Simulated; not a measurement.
`C[O][In]([F])[SH]` → `[CH2]` (triplet) + `[OH][In]([F])[SH]`  (formal loss of a carbene)

Computed with an electronic-structure code on PBE0-D4/def2-TZVP structures; ΔE is electronic, products minus reactants. CCSD(T)/CBS is the MP2 limit (def2-TZVPP, def2-QZVPP) plus CCSD(T) − MP2 in def2-TZVPP, frozen cores. This one scheme is used for every species. DFT in def2-TZVPP. Triplets are unrestricted, without spin–orbit coupling. Elements past krypton have def2 core potentials. For In outer-core shells are correlated without core-valence functions, which leaves a few kJ/mol of doubt a bond. One conformer a species, not always the lowest.

`C[O][In]([F])[SH]`:

```xyz
9

C     0.563   -1.553    0.509
O     0.475   -0.509   -0.438
In   -0.533    1.134   -0.074
F    -1.288    1.135    1.722
S    -0.860    2.962   -1.506
H     0.150   -1.292    1.490
H     0.027   -2.435    0.141
H     1.615   -1.824    0.646
H    -0.150    2.382   -2.490
```

`[CH2]` (triplet):

Z-matrix (Å, degrees):
```
C
H 1 1.079
H 1 1.079 2 134.9
```

`[OH][In]([F])[SH]`:

Cartesian coordinates in Å:
```
O 0.772 1.553 -1.091
In 0.021 0.069 -0.049
F -1.931 0.069 -0.057
S 1.119 -1.622 1.146
H 0.073 2.093 -1.473
H -0.054 -2.162 1.524
```

CCSD(T)/CBS gives +3.85 eV.

Q: Another level gave +3.75 eV. Which?
A. MP2/def2-TZVPP
B. r2SCAN-D4/def2-TZVPP
C. CCSD(T)/def2-TZVPP
D. PBE/def2-TZVPP

A: C. CCSD(T)/def2-TZVPP 3.75, MP2/def2-TZVPP 3.83, PBE 3.89, r2SCAN-D4 3.64 eV.

Largest T1 diagnostic among the species: 0.016.

From PBE to PBE0 (25 % exact exchange), in def2-TZVPP and without D4, ΔE moves by −0.10 eV. The D4 term adds +0.09 eV with B3LYP and +0.05 eV with PBE0; it sums over pairs of atoms, weighted by their polarisabilities, and B3LYP, whose exchange is more repulsive, gets the larger term.

B3LYP here is the variant with VWN-RPA as its local correlation; programs differ in this.

CCSD(T)/CBS has its own doubt, a few kJ/mol and more with outer-core shells, so smaller differences from it don't rank the levels.

Wall-clock times of runs on species here (3 to 9 atoms): PBE0-D4/def2-TZVPP single point (3 runs), 0.5 to 2.9 s each on 2 to 4 threads; CCSD(T)/def2-TZVPP single point (3 runs), 1 s to 2.1 min each on 2 to 4 threads, plus one NVIDIA H100 GPU for one of the runs; MP2/def2-QZVPP single point, 14 s on 4 threads; PBE0-D4/def2-TZVP vibrational analysis (2 runs), 1.9 s to 2 min each on 2 to 4 threads. They ran on AMD EPYC 7R13 or Intel Xeon at 2.8 GHz. The hosts and some GPUs were shared with other jobs. The program was a development build.
